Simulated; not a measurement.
Spin states of Li(OH), started from a rough parent molecule geometry. Each multiplicity (1, 3) was relaxed separately from this start (or a copy with other small noise):

```xyz
3

Li    -0.8892    -0.7615    -0.7141
O      0.1467     0.1155     0.1091
H      0.7425     0.6461     0.6050
```

Charge 0. Energies are electronic, without zero-point terms. Runs at multiplicity 5 are not shown (unconverged, doubtful or too high), so this orders the listed states alone. The multiplicity alone is fixed; the spatial state is the one that the search reached.

Q: Give the order of the spin states from r2SCAN/def2-TZVP (unrestricted).

A: Singlet < triplet. The singlet lies lowest; the triplet follows 91.9 kcal/mol above it.

| state | ΔE (kcal/mol) | <S²> | point group | bonding | Hessian |
|---|---|---|---|---|---|
| singlet | 0.0 | 0.00 | C∞v | same bonds | minimum |
| triplet | 91.9 | 2.00 | Cs | same bonds | minimum |

- singlet: distances Li1–O2 1.580 Å.
- triplet: distances Li1–O2 2.023 Å.
